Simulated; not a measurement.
Molecular dynamics of CH₄Zn

The input (input.yaml):

```yaml
crystal:
  periodic: [false, false, false]
  atoms:
    - { symbol: C, position_ang: [0.130981, -0.604182, -0.589523] }
    - { symbol: Zn, position_ang: [-0.006158, 0.606309, 0.92227] }
    - { symbol: H, position_ang: [1.044718, -0.495401, -1.146343] }
    - { symbol: H, position_ang: [-0.240636, -1.60041, -0.339459] }
    - { symbol: H, position_ang: [-0.79892, -0.185111, -1.396526] }
    - { symbol: H, position_ang: [-0.790531, 1.718914, 1.759219] }
basis:
  gaussian: { orbitals: def2-SVP }
hamiltonian:
  xc: revpbe
  dispersion: d4
md:
  timestep: 0.5
  n_steps: 166
  ensemble: nve_milne
  temperature: 700.0
  initial_velocities: maxwell_boltzmann
  seed: 598426
```

Command:

```bash
$ dft run input.yaml --threads 1 --pin off --max-ram 2048MiB --backend cpu --events-out ev --progress --plain --runs-dir out
```

It goes on from the last frame of an earlier run, with new velocities.

Output, in part (step lines, the closing report, with atoms numbered from 0):

```
md step     0: t =     0.00 fs  T =   700.0 K  F+E_penalty+E_count = -49509.51541048 eV  E_kin = 0.361928 eV  conserved = -49509.15348248 eV  (23 SCF iters)
[... lines left out ...]
Total energy: -49509.54933877 eV, -1819.4423794220 hartree
Atom 0 at     0.131342    -0.679910    -0.672020 Å, force    -0.039057    -0.208346     0.769641 eV/Å
Atom 1 at    -0.008949     0.624520     0.933483 Å, force    -0.788009    -0.212384     0.125986 eV/Å
Atom 2 at     1.166967    -1.087834    -1.018663 Å, force    -1.465745     1.087430     0.149078 eV/Å
Atom 3 at    -0.550558    -1.608854    -0.534815 Å, force     0.638149     1.300186    -0.093323 eV/Å
Atom 4 at    -0.415868     0.131127    -1.280937 Å, force     0.840031    -1.276051    -0.321181 eV/Å
Atom 5 at    -0.809158     1.724694     1.966994 Å, force     0.814631    -0.690835    -0.630202 eV/Å
Dipole moment:     0.161949    -0.046657    -0.032230 e Å
```

The steps, from the saved trajectory:

```json
{"time (fs)": "0.0", "T (K)": "700", "potential energy less start (eV)": "0.000", "conserved less start (meV/atom)": "0.00"}
{"time (fs)": "2.5", "T (K)": "1129", "potential energy less start (eV)": "-0.222", "conserved less start (meV/atom)": "0.02"}
{"time (fs)": "5.0", "T (K)": "781", "potential energy less start (eV)": "-0.042", "conserved less start (meV/atom)": "-0.02"}
{"time (fs)": "7.5", "T (K)": "919", "potential energy less start (eV)": "-0.113", "conserved less start (meV/atom)": "0.01"}
{"time (fs)": "10.0", "T (K)": "853", "potential energy less start (eV)": "-0.079", "conserved less start (meV/atom)": "0.02"}
{"time (fs)": "12.5", "T (K)": "619", "potential energy less start (eV)": "0.042", "conserved less start (meV/atom)": "0.01"}
{"time (fs)": "15.0", "T (K)": "1371", "potential energy less start (eV)": "-0.347", "conserved less start (meV/atom)": "0.03"}
{"time (fs)": "17.5", "T (K)": "763", "potential energy less start (eV)": "-0.033", "conserved less start (meV/atom)": "-0.04"}
{"time (fs)": "20.0", "T (K)": "1362", "potential energy less start (eV)": "-0.342", "conserved less start (meV/atom)": "0.04"}
{"time (fs)": "22.5", "T (K)": "650", "potential energy less start (eV)": "0.026", "conserved less start (meV/atom)": "0.01"}
{"time (fs)": "25.0", "T (K)": "995", "potential energy less start (eV)": "-0.152", "conserved less start (meV/atom)": "0.02"}
{"time (fs)": "27.5", "T (K)": "1423", "potential energy less start (eV)": "-0.374", "conserved less start (meV/atom)": "0.01"}
{"time (fs)": "30.0", "T (K)": "1286", "potential energy less start (eV)": "-0.303", "conserved less start (meV/atom)": "-0.04"}
{"time (fs)": "32.5", "T (K)": "1307", "potential energy less start (eV)": "-0.314", "conserved less start (meV/atom)": "0.02"}
{"time (fs)": "35.0", "T (K)": "669", "potential energy less start (eV)": "0.016", "conserved less start (meV/atom)": "0.01"}
{"time (fs)": "37.5", "T (K)": "1326", "potential energy less start (eV)": "-0.323", "conserved less start (meV/atom)": "0.03"}
{"time (fs)": "40.0", "T (K)": "819", "potential energy less start (eV)": "-0.062", "conserved less start (meV/atom)": "-0.02"}
{"time (fs)": "42.5", "T (K)": "1115", "potential energy less start (eV)": "-0.214", "conserved less start (meV/atom)": "0.04"}
{"time (fs)": "45.0", "T (K)": "576", "potential energy less start (eV)": "0.064", "conserved less start (meV/atom)": "0.01"}
{"time (fs)": "47.5", "T (K)": "723", "potential energy less start (eV)": "-0.012", "conserved less start (meV/atom)": "0.03"}
{"time (fs)": "50.0", "T (K)": "1082", "potential energy less start (eV)": "-0.197", "conserved less start (meV/atom)": "0.01"}
{"time (fs)": "52.5", "T (K)": "548", "potential energy less start (eV)": "0.078", "conserved less start (meV/atom)": "-0.03"}
{"time (fs)": "55.0", "T (K)": "1143", "potential energy less start (eV)": "-0.229", "conserved less start (meV/atom)": "0.01"}
{"time (fs)": "57.5", "T (K)": "720", "potential energy less start (eV)": "-0.010", "conserved less start (meV/atom)": "0.01"}
{"time (fs)": "60.0", "T (K)": "1331", "potential energy less start (eV)": "-0.326", "conserved less start (meV/atom)": "0.03"}
{"time (fs)": "62.5", "T (K)": "818", "potential energy less start (eV)": "-0.061", "conserved less start (meV/atom)": "-0.01"}
{"time (fs)": "65.0", "T (K)": "1504", "potential energy less start (eV)": "-0.416", "conserved less start (meV/atom)": "0.03"}
{"time (fs)": "67.5", "T (K)": "1205", "potential energy less start (eV)": "-0.261", "conserved less start (meV/atom)": "0.02"}
{"time (fs)": "70.0", "T (K)": "1065", "potential energy less start (eV)": "-0.188", "conserved less start (meV/atom)": "0.03"}
{"time (fs)": "72.5", "T (K)": "1364", "potential energy less start (eV)": "-0.343", "conserved less start (meV/atom)": "0.01"}
{"time (fs)": "75.0", "T (K)": "1054", "potential energy less start (eV)": "-0.183", "conserved less start (meV/atom)": "0.00"}
{"time (fs)": "77.5", "T (K)": "1397", "potential energy less start (eV)": "-0.360", "conserved less start (meV/atom)": "0.00"}
{"time (fs)": "80.0", "T (K)": "434", "potential energy less start (eV)": "0.138", "conserved less start (meV/atom)": "0.01"}
{"time (fs)": "82.5", "T (K)": "722", "potential energy less start (eV)": "-0.011", "conserved less start (meV/atom)": "0.02"}
```

The run went to its last step. The conserved energy stayed within 0.058 meV per atom of its start (net change 0.016 meV per atom), so the integration is sound. The system heated up, since it started high on the potential surface and ran downhill. A run of 0.083 ps of so small a system gives no equilibrium averages.

The same pairs are bonded in the first frame and the last. Pairs count as bonded within 1.25 times the sum of covalent radii (0.12 Å more for H–H).

Last frame:

```xyz
6
Properties=species:S:1:pos:R:3
C 0.131 -0.680 -0.672
Zn -0.009 0.625 0.933
H 1.167 -1.088 -1.019
H -0.551 -1.609 -0.535
H -0.416 0.131 -1.281
H -0.809 1.725 1.967
```

Run time: 3.7 min on 1 thread of Arm Neoverse V2, with other jobs on the host, peak memory 0.11 GiB.
